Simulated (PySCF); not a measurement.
# Electron correlation in P⁺ (phosphorus, charge +1)

[Ne] 3s2 3p1 4s1, high-spin 3P determinant (an excited configuration). Calculation: PySCF 2.14, in aug-cc-pCVTZ-DK (8s7p5d3f, 75 functions); the spin-free X2C one-electron Hamiltonian (Gaussian nucleus). Frozen: 1s2; 12 electrons correlated.

```tsv
level	correlation energy (mhartree)
CCSD	-366.85
(T)	-5.27
CCSD(T)	-372.12
```

Diagnostics: T1 = 0.011, D1 = 0.0425, largest double amplitude 0.093.

The outer electron is Rydberg-like, and this basis confines it to a smaller radius and binds it less than a complete one would.

Cost of the coupled-cluster step: of the order of 30 core-seconds, for 12 correlated electrons.
